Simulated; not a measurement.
Mt-, 110 electrons, occupied as [Rn] 5f14 6d8 7s2.

Calculated with a radial shooting solver on a logarithmic mesh with Libxc functionals: scalar-relativistic Kohn-Sham, PBE, spin-polarised, spherical densities, finite nucleus; open shells are filled with parallel spins first (spin-orbit coupling, left out, can overturn this in heavy ions); Fermi nuclear charge, rms radius 6.02 fm (estimated from 0.836 A^(1/3) + 0.57 fm); hard spherical wall at 6 bohr.

Energy parts (hartree):
| part | energy |
|---|---|
| total | -43589.3431 |
| kinetic | 56378.1986 |
| electron-nucleus | -115036.4933 |
| Hartree | 15717.0088 |
| exchange-correlation | -648.0573 |

Orbitals (lengths in bohr, moments of r in powers of bohr; r(90%) holds 90 % of the orbital's charge):
orbital,occ.,eigenvalue (hartree),r(90%),<r^2>
1s up,1,-6558.270,0.0196,0.0001548
1s down,1,-6558.270,0.0196,0.0001548
2s up,1,-1316.819,0.0685,0.002259
2s down,1,-1316.818,0.0685,0.002259
2p up,3,-1008.538,0.0708,0.002286
2p down,3,-1008.536,0.0708,0.002286
3s up,1,-349.7335,0.167,0.01464
3s down,1,-349.7328,0.167,0.01464
3p up,3,-267.1252,0.182,0.01721
3p down,3,-267.1246,0.182,0.01721
3d up,5,-213.9379,0.173,0.01464
3d down,5,-213.9366,0.173,0.01464
4s up,1,-97.84456,0.344,0.06555
4s down,1,-97.84305,0.344,0.06555
4p up,3,-71.07945,0.386,0.08171
4p down,3,-71.07812,0.386,0.08170
4d up,5,-50.82320,0.408,0.08812
4d down,5,-50.82159,0.408,0.08812
4f up,7,-31.58304,0.402,0.08039
4f down,7,-31.58150,0.402,0.08038
5s up,1,-24.19567,0.673,0.2561
5s down,1,-24.19195,0.673,0.2561
5p up,3,-15.37281,0.780,0.3404
5p down,3,-15.36962,0.780,0.3404
5d up,5,-8.10864,0.902,0.4426
5d down,5,-8.10560,0.901,0.4424
5f up,7,-1.45023,1.18,0.7072
5f down,7,-1.44336,1.18,0.7034
6s up,1,-3.73245,1.41,1.116
6s down,1,-3.71758,1.41,1.111
6p up,3,-1.48808,1.82,1.798
6p down,3,-1.45919,1.81,1.787
6d up,5,0.12115,3.25,4.977
6d down,3,0.15647,3.33,5.146
6f up,0,0.68597,4.94,15.42
6f down,0,0.69884,4.96,15.62
7s up,1,0.01183,3.94,8.158
7s down,1,0.03933,3.99,8.380
7p up,0,0.29626,4.66,12.76
7p down,0,0.31218,4.68,12.95
7d up,0,0.61953,5.02,15.35
7d down,0,0.63323,5.02,15.30

The highest occupied level is 6d down at 4.258 eV. The spin density at the nucleus is -5.82 e/bohr^3 (1s -0.14, 2s -3.89, 3s 1.44, 4s 2.46, 5s 0.26, 6s -58.33, 7s 52.38). The density falls to 0.001 e/bohr^3 at r = 4.71 bohr. The pressure on the wall is 5.06 GPa. Spin moment in Bohr magnetons: 2. Summed over all electrons, <r^2> = 89.63 bohr^2, which gives a Langevin (diamagnetic) susceptibility term of -71 x 10^-6 cm^3/mol. The electron density at the nucleus is 3.075e+07 e/bohr^3 (large components only).

Cost: the run behind this took 0.48 s of wall time on one thread (processor not recorded).
